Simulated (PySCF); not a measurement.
## Multinuclear NMR of C$_{6}$H$_{6}$O$_{2}$

Geometry:
```tsv
atom	x (Å)	y (Å)	z (Å)
C1	-2.176	-0.375	-0.258
C2	-0.713	-0.120	-0.096
C3	-0.022	-0.283	1.046
C4	1.411	-0.013	1.130
O5	2.069	-0.148	2.147
C6	1.967	0.439	-0.147
C7	1.184	0.566	-1.226
O8	-0.131	0.302	-1.242
H9	-2.610	-0.710	0.678
H10	-2.338	-1.132	-1.024
H11	-2.677	0.537	-0.582
H12	-0.520	-0.621	1.940
H13	3.019	0.665	-0.195
H14	1.535	0.894	-2.194
```

[PySCF: shieldings: GIAO PBE0/pcSseg-1; structure optimised with GFN2-xTB; relativity neglected; rapidly exchanging positions averaged; gas phase; a single conformation]

Predict the 17O NMR data.

## Answers


```tsv
atoms	environment	σ (ppm)	δ (ppm)
O5	carbonyl oxygen	-211.7	459.6
O8	ring oxygen	100.4	175.2
```

Shieldings were converted by a linear fit to measured shifts: 17O (scatter 10.7 ppm rms, 12.2 ppm with the 3 outliers that the fit left out vs liquid water, solution or neat liquid). Occasional misses reach two or three times the rms, and more in compound classes unlike the fitted ones.

On a 500 MHz spectrometer 17O resonates near 67.8 MHz, so 1 ppm is 67.8 Hz.

The PBE0/pcSseg-1 NMR shielding run behind this (14 atoms in its input) needed 15 s of wall time on one thread (processor not recorded).
